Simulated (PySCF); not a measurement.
Mapped SMILES: `[CH2:1]=[CH:2][CH:3]1[CH:4]=[CH:5][PH:6][CH:7]=[CH:8]1`; H(Xn) means a hydrogen on atom n. Ha(C1) is cis to C3; Hb(C1) is trans to C3.

PySCF 2.14.0 with density-fitted response routines calculation with GFN2-xTB structure and PBE0/pcSseg-1 with gauge-including orbitals; a single conformation, averaged over atoms made equivalent by symmetry, fast rotation or ring inversion, no solvent model, non-relativistic.

Referencing at the same level of theory: 13C (186.93 ppm) vs TMS.

Do the 13C shifts follow the atomic charges (in e)? Tabulate both.

## Answers


| atoms | hybridisation | δ (ppm) | σ para (ppm) | Hirshfeld | IAO | Mulliken | ESP-fitted |
| --- | --- | --- | --- | --- | --- | --- | --- |
| C2 | sp2 | 141.9 | -213 | -0.04 | -0.12 | -0.13 | -0.19 |
| C4/C8 | sp2 | 140.9 | -207 | -0.04 | -0.14 | -0.01 | -0.50 |
| C5/C7 | sp2 | 131.2 | -205 | -0.11 | -0.36 | -0.37 | -0.09 |
| C1 | sp2 | 117.9 | -184 | -0.11 | -0.33 | -0.14 | -0.52 |
| C3 | sp3 | 50.5 | -110 | -0.03 | -0.13 | -0.34 | +0.73 |

Correlation coefficients of δ with charge over these carbons: Hirshfeld -0.31, IAO -0.19, Mulliken +0.58, ESP-fitted -0.87; with the paramagnetic shielding -1.00. Among the 4 sp2 carbons alone: Hirshfeld +0.88, IAO +0.82, Mulliken +0.31, ESP-fitted +0.31. With so few points, grouped by hybridisation, these coefficients are fragile. Charge is one influence among several: hybridisation and low-lying excitations act through the paramagnetic term.

Shifts are as computed. Against solution values, carbons near 30 ppm lie about +3 ppm off and those near 130 ppm about +5 ppm. Of 1211 compounds with measured shifts, 218 miss one by over three times the rms of a fit or turn the order of signals round; such compounds aren't used in these exercises.

The PBE0/pcSseg-1 NMR shielding run behind this (17 atoms in its input) needed 80 s on one thread (processor not recorded).
